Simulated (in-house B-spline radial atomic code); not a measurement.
Inner levels of rutherfordium as electrons are removed. A shift is the extra binding of the orbital against the neutral atom ([Rn] 5f14 6d3/2(2) 7s2). The density at the nucleus is averaged over the nuclear charge. Computed with a radial B-spline atomic code at the basis-set limit: Dirac-Hartree-Fock, jj configuration that fills j = l - 1/2 first, finite nuclei.

For ions that NIST doesn't list, the configuration is carried over from the isoelectronic series.

A number in brackets counts the electrons of a j subshell.

```
  ion       configuration  shift of 4p1/2 (eV)  shift of 3s1/2 (eV)  shift of 3p3/2 (eV)  radius of 4p1/2 (bohr)  radius of 3s1/2 (bohr)  radius of 3p3/2 (bohr)  Σ<r²> (bohr²)  change of density at nucleus (bohr⁻³)
Rf52+  [Kr] 4d10 4f5/2(6)              2231.71              2409.22              2390.09                 0.24779                 0.12077                 0.13325         2.2786                               -36436.3
Rf53+  [Kr] 4d10 4f5/2(5)              2318.61              2514.87              2494.83                 0.24693                 0.12072                 0.13316         2.1849                               -34586.5
Rf54+  [Kr] 4d10 4f5/2(4)              2406.34              2621.85              2600.84                 0.24607                 0.12067                 0.13306         2.0938                               -32688.8
Rf55+  [Kr] 4d10 4f5/2(3)               2494.9              2730.14              2708.12                  0.2452                 0.12062                 0.13297         2.0051                               -30743.9
Rf56+  [Kr] 4d10 4f5/2(2)              2584.29              2839.74              2816.67                 0.24433                 0.12057                 0.13286         1.9188                               -28751.3
Rf57+  [Kr] 4d10 4f5/2(1)               2674.5              2950.64              2926.47                 0.24347                 0.12051                 0.13276         1.8348                               -26711.2
Rf58+           [Kr] 4d10              2765.53              3062.83              3037.52                  0.2426                 0.12045                 0.13265         1.7529                               -24623.2
```

Cost: 8 timed runs behind this needed 0.43 to 1.7 s of wall time each (median 0.67 s), on one thread (processor not recorded).
